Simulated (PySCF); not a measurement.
**Working out the ionisation energy of Nb¹³⁺**

Nb¹³⁺ [Ar] 3d10 (1S) → Nb¹⁴⁺ [Ar] 3d9 (2D). Calculation: PySCF 2.14, in an uncontracted even-tempered set (19 s from 0.93 bohr⁻², ratio 2.5; 13 p from 1.2 bohr⁻², ratio 2.5; 9 d from 1.2 bohr⁻², ratio 2.5; 4 f from 7.9 bohr⁻², ratio 2.7; 4 g from 12 bohr⁻², ratio 2.7); scalar relativity by spin-free X2C-1e. Frozen: [Ne]; the 39 highest virtual orbitals dropped. Energies in hartree (1 hartree = 27.21139 eV):

| part | Nb¹³⁺ (lower) | Nb¹⁴⁺ (upper) |
| --- | --- | --- |
| UHF | -3760.902611 | -3743.146144 |
| CCSD correlation | -0.770551 | -0.710197 |
| (T) | -0.002985 | -0.002630 |

**Question.** What does Hartree-Fock give?

**Answer.** (-3743.146144) − (-3760.902611) = 17.756467 hartree = 483.178 eV.

**Question.** What do CCSD and CCSD(T) give?

**Answer.** The CCSD correlation energies differ by 0.060354 hartree = 1.642 eV and the triples by 0.000355 hartree = 0.010 eV, so CCSD gives 484.820 eV and CCSD(T) 484.830 eV.

Reference: 482.5 ± 1.5 eV (semi-empirical (NIST evaluation); NIST Atomic Spectra Database, ionization energies), between the lowest levels; spin-orbit coupling is absent from the calculation.

What remains against the reference includes basis incompleteness, the frozen core and higher excitations.

Time and hardware: of two of the runs behind this (PySCF), the shorter needed 47 s of wall time and the longer 4.3 min, on 2 threads of Arm Neoverse V1. The hosts were shared with other jobs, which can slow a run. Work shared with other runs, such as the integrals, isn't counted.
